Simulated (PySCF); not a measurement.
Someone meant to run MP2/6-31G (PySCF) on F2O, singlet, geometry from GFN2-xTB.

PySCF was given this input:
```python
from pyscf import gto, scf, mp

mol = gto.Mole()
mol.atom = '''
F 
O  1 1.366064
F  2 1.366064 1 105.959424
'''
mol.basis = '6-31g'
mol.charge = 0
mol.spin = 0
mol.verbose = 4
mol.build()

mf = scf.RHF(mol)
mf.max_cycle = 3
mf.kernel()

pt = mp.MP2(mf)
pt.kernel()
print('E(MP2) = %.10f' % pt.e_tot)
```

What the program printed (banner, timings and long lists left out):

```

nuclear repulsion = 75.4313483308785
number of shells = 15
number of NR pGTOs = 66
number of NR cGTOs = 27
basis = 6-31g
ecp = {}

******** <class 'pyscf.scf.hf.RHF'> ********
method = RHF
initial guess = minao
damping factor = 0
level_shift factor = 0
DIIS = <class 'pyscf.scf.diis.CDIIS'>
diis_start_cycle = 1
diis_space = 8
diis_damp = 0
SCF conv_tol = 1e-09
SCF conv_tol_grad = None
SCF max_cycles = 3
direct_scf = True
direct_scf_tol = 1e-13
Set gradient conv threshold to 3.16228e-05
Initial guess from minao.
init E= -273.493197092546
  HOMO = -0.31156632018842  LUMO = -0.0315624792595872  gap/eV = 7.61929
cycle= 1 E= -273.285684739783  delta_E= 0.208  |g|= 0.612  |ddm|= 1.92
  HOMO = -0.631407641190466  LUMO = 0.0368045558772376  gap/eV = 18.18298
cycle= 2 E= -273.332724964641  delta_E= -0.047  |g|= 0.507  |ddm|=  0.7
  HOMO = -0.597666746443552  LUMO = 0.10909482430947  gap/eV = 19.23196
cycle= 3 E= -273.375994899757  delta_E= -0.0433  |g|= 0.055  |ddm|= 0.286
SCF not converged.
SCF energy = -273.375994899757

******** <class 'pyscf.mp.mp2.RMP2'> ********
nocc = 13, nmo = 27
Init E(MP2) = -0.392985135169639
cycle = 1  E_corr(MP2) = -0.392504397290635  dE = 0.000480737879  norm(t2) = 0.00130021
cycle = 2  E_corr(MP2) = -0.392510708748531  dE = -6.3114579e-06  norm(t2) = 1.39749e-05
cycle = 3  E_corr(MP2) = -0.392510703523858  dE = 5.22467225e-09  norm(t2) = 1.41084e-07
E(RMP2) = -273.768505603281  E_corr = -0.392510703523858
E(SCS-RMP2) = -273.759680376886  E_corr = -0.383685477128854
E_corr(same-spin) = -0.100762346653587
E_corr(oppo-spin) = -0.291748356870271
E(MP2) = -273.7685056033
```

Problem. Find the mistake and give the fix.

Solution. max_cycle is too small for the SCF. The run doesn't converge: `SCF not converged.`. Mend: leave the default of 50.
```diff
 mf = scf.RHF(mol)
-mf.max_cycle = 3
 mf.kernel()
```
The mended run converges to -273.76608 Eh.
